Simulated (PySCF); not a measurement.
# [Nd(ox)]+ at several levels of theory

Computed with PySCF 2.14.0 (density fitting, no spin-orbit coupling) at the geometry relaxed with PBE0:

```xyz
7
[Nd(ox)]+ (singlet in the valence; each metal's 4f electrons, 3 of them, lie in its core potential, out of spins and levels)
Nd    0.0000    0.0000   -0.8471
O     1.2542    0.0000    0.7720
O    -1.2542    0.0000    0.7720
C     0.7846    0.0000    2.0606
C    -0.7846    0.0000    2.0606
O     1.4460    0.0000    3.0341
O    -1.4460    0.0000    3.0341
```

| level | basis | state | HOMO (eV) | gap (eV) | charge on Nd1 (e) | population of f-type functions on Nd1 (polarisation alone where 4f lies in the core) | dipole about the centre of mass (D) | largest force component (eV/Å) |
| --- | --- | --- | --- | --- | --- | --- | --- | --- |
| PBE0 | Nd lcecp-1-SVP with ECP49, O def2-SVP, C def2-SVP | singlet | -12.04 | 4.27 | 1.52 | 0.08 | 11.78 | 0.01 |
| M06-L | the same | singlet | -10.75 | 3.04 | 1.58 | 0.07 | 11.82 | 0.78 |
| PBE0 | Nd lcecp-1-TZVP with ECP49, O def2-TZVP, C def2-TZVP | singlet | -12.00 | 4.29 | 1.77 | 0.09 | 12.18 | 0.46 |

In the lcecp rows the 4f levels are missing from HOMO and gap, and the state counts the valence alone.

Charges are Mulliken's, which hang on the basis. The relaxation used the grid (50, 194), these runs (75, 302) or, all-electron (x2c bases, spin-free X2C Hamiltonian), (99, 590).

Question: What does BP86 with Nd lcecp-1-SVP with ECP49, O def2-SVP, C def2-SVP give here?

Answer: state singlet, HOMO (eV) -10.71, gap (eV) 2.39, charge on Nd1 (e) 1.38, population of f-type functions on Nd1 (polarisation alone where 4f lies in the core) 0.08, dipole about the centre of mass (D) 10.62, largest force component (eV/Å) 1.27. Time: 12 s on 2 threads of Arm Neoverse N1, on a shared host, from an already converged density.

In the first row's basis the gap widens with exact exchange: 2.4 to 3.0 eV for BP86, M06-L (none); 4.3 eV for PBE0 (a fixed share).

An lcecp potential fixes the number of 4f electrons, so in runs with it no electron can move into or out of that shell.
